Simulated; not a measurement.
Trial structure: [TaF5]+ (intended: bonds Ta1–F2, Ta1–F3, Ta1–F4, Ta1–F5, Ta1–F6), bond Ta1-F3 stretched by 1.4 A.

```xyz
6

Ta     0.1547    -0.0915     0.1488
F      1.3455    -0.7960     1.2938
F     -1.9644     1.1622    -1.8888
F      0.2767     1.5087     1.0065
F      1.2686    -0.4664    -1.2404
F     -1.0812    -1.3168     0.6803
```
Charge +1, spin multiplicity 2.

Method: PBE0/def2-TZVP with def2 ECPs, unrestricted.

After 10 energy evaluations the energy has fallen by 20.8 kcal/mol and the intended bonds are there. Against the start: Newly counted as bonds: Ta1–F3 (3.20 → 2.49 Å). The end point (Cs): minimum.

Final geometry:
Bonds (Å): Ta1–F2 1.799, Ta1–F3 2.494, Ta1–F4 1.806, Ta1–F5 1.813, Ta1–F6 1.806; angles (°): F2–Ta1–F3 174.7, F2–Ta1–F4 104.9, F2–Ta1–F5 104.7, F2–Ta1–F6 104.9, F3–Ta1–F4 77.8, F3–Ta1–F5 70.0, F3–Ta1–F6 77.8, F4–Ta1–F5 114.3, F4–Ta1–F6 112.4, F5–Ta1–F6 114.3.

At the end point <S²> = 0.75. Spin–orbit coupling is left out, which matters for heavy atoms. The multiplicity was held at 2; other spin states were not compared, and one may lie lower. Bonds are judged by distance (1.2 times the sum of covalent radii, 1.32 for bridging hydrogen, 1.5 where pieces are held stiffly; atoms across a flat four-ring of two O, N, S or halogen bridges, and doubly bridged s-block atoms, are not joined).
